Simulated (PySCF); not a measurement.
Lowest triplet excitation (TDA) (eV) of eight silicon and germanium compounds: TDA-PBE beside TDA-LC-ωPBE, computed with PySCF for isolated molecules in the bases named; differences from unrounded values. The eight are the first of their class met in an unordered collection, after screening for sound electronic states; none was chosen by its value. Each molecule has one DFT geometry for both levels.

| molecule | basis | TDA-LC-ωPBE | TDA-PBE | difference |
|---|---|---|---|---|
| C3H6O2Si, SMILES C=C1OC([SiH3])O1 | def2-SVPD | 4.41 | 4.31 | -0.10 |
| CH10FNSi3, SMILES [SiH3][Si@@H]([C@H](N)[SiH3])F | def2-SVPD | 5.79 | 4.50 | -1.29 |
| Si(F)(Br)(OH)(NH2) (BrFH3NOSi), SMILES Br[Si](O)(N)F | def2-SVPD | 7.04 | ___ | ___ |
| H4O2SeSi, SMILES [SeH][SiH](O)O | def2-SVPD | 5.12 | ___ | ___ |
| C3H5NOSi, SMILES O[Si@H]1C=CN=C1 | def2-SVPD | 2.72 | 2.25 | -0.47 |
| Ge(F)3(SeH) (F3GeHSe), SMILES [Ge]([F])([SeH])([F])[F] | def2-SVPD | 4.49 | 3.87 | -0.62 |
| CH8FNSi2, SMILES CN([SiH3])[SiH2]F | def2-SVPD | 6.70 | ___ | ___ |
| BrH4NO2Si, SMILES Br[Si](O)(O)N | def2-SVPD | 7.03 | 5.49 | -1.54 |

Problem. Complete the blanks. (Estimate from the structure and the level; the computed values follow.)

Solution. 
- CH8FNSi2, SMILES CN([SiH3])[SiH2]F, TDA-PBE: 5.37
- CH8FNSi2, SMILES CN([SiH3])[SiH2]F, difference: -1.33
- H4O2SeSi, SMILES [SeH][SiH](O)O, TDA-PBE: 4.71
- H4O2SeSi, SMILES [SeH][SiH](O)O, difference: -0.41
- Si(F)(Br)(OH)(NH2) (BrFH3NOSi), SMILES Br[Si](O)(N)F, TDA-PBE: 5.61
- Si(F)(Br)(OH)(NH2) (BrFH3NOSi), SMILES Br[Si](O)(N)F, difference: -1.43

TDA-PBE lies below TDA-LC-ωPBE in 8 and above it in 0 of the eight; the mean signed difference is -0.90 and the largest -1.54 eV.
